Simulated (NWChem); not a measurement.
System: C$_{2}$HCl$_{2}$ cation

```xyz
5

Cl    -0.2604    -2.0801     0.0000
C      0.2423    -0.6028     0.0000
C      0.6787     0.6211     0.0000
Cl    -0.3247     1.9803     0.0000
H      1.7781     0.7557     0.0000
```
Atoms are numbered in this order, from 1.

Program: NWChem. Pople sets run with spherical d functions. Geometry: optimised at PBE0/def2-SVP. B3LYP is NWChem's, with the RPA form of VWN correlation. Atomic charges in e: unrestrained fits to the electrostatic potential beside Mulliken populations; buried atoms are poorly determined by the fit.

For level Hartree-Fock/6-31G*:

```
Item          Result
------------  ------
Mulliken Cl1    0.49
Mulliken C2     0.23
Mulliken C3    -0.35
Mulliken Cl4    0.25
```

Task: How do the values read with level B3LYP/def2-SVP instead?

Result: 
| Item | Value |
|---|---|
| Mulliken Cl1 | 0.38 |
| Mulliken C2 | 0.37 |
| Mulliken C3 | -0.10 |
| Mulliken Cl4 | 0.15 |
